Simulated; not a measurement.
Species: Pa. Configuration: [Rn] 5f2 7s2 7p1 (not the ground configuration). Calculated with a radial shooting solver on a logarithmic mesh with Libxc functionals: Dirac Kohn-Sham, LDA (Slater exchange, Perdew-Wang correlation), spin-unpolarised, spherical densities, point nucleus; open shells fill j = l - 1/2 first.

Radial electron density D(r) = 4 pi r^2 rho(r):

| r (bohr) | D(r) (e/bohr) |
|---|---|
| 0.001266 | 29.67 |
| 0.001485 | 36.20 |
| 0.001757 | 44.26 |
| 0.002078 | 53.64 |
| 0.002458 | 64.31 |
| 0.002885 | 75.55 |
| 0.003413 | 88.19 |
| 0.004037 | 101.2 |
| 0.004776 | 113.8 |
| 0.005604 | 124.5 |
| 0.00663 | 133.5 |
| 0.007842 | 138.9 |
| 0.009277 | 140.3 |
| 0.01089 | 137.8 |
| 0.01288 | 132.3 |
| 0.01523 | 126.3 |
| 0.01802 | 123.1 |
| 0.02115 | 125.6 |
| 0.02502 | 135.5 |
| 0.02959 | 151.2 |
| 0.03501 | 167.0 |
| 0.04108 | 175.3 |
| 0.0486 | 172.0 |
| 0.05749 | 158.3 |
| 0.068 | 144.5 |
| 0.0798 | 142.4 |
| 0.0944 | 154.3 |
| 0.1117 | 168.3 |
| 0.1321 | 165.4 |
| 0.155 | 142.1 |
| 0.1834 | 113.5 |
| 0.2169 | 103.9 |
| 0.2566 | 114.5 |
| 0.3011 | 121.5 |
| 0.3562 | 106.7 |
| 0.4214 | 76.30 |
| 0.4985 | 51.24 |
| 0.585 | 40.85 |
| 0.692 | 36.84 |
| 0.8186 | 30.93 |
| 0.9683 | 22.64 |
| 1.136 | 16.04 |
| 1.344 | 11.80 |
| 1.59 | 8.919 |
| 1.881 | 6.225 |
| 2.207 | 3.943 |
| 2.611 | 2.321 |
| 3.089 | 1.509 |
| 3.654 | 1.129 |
| 4.288 | 0.8599 |
| 5.072 | 0.5719 |
| 6 | 0.3169 |
| 7.098 | 0.1433 |
| 8.329 | 0.05513 |
| 9.853 | 0.01616 |
| 11.66 | 0.003673 |
| 13.79 | 0.0006244 |

D(r) has 4 maxima, at r = 0.00898, 0.0428, 0.119, 0.296 bohr, and minima at 0.0183, 0.0755, 0.212 bohr, inside which lie 2.06, 10.91, 30.10 electrons.

Cost: the run behind this took 0.25 s on one thread (processor not recorded).
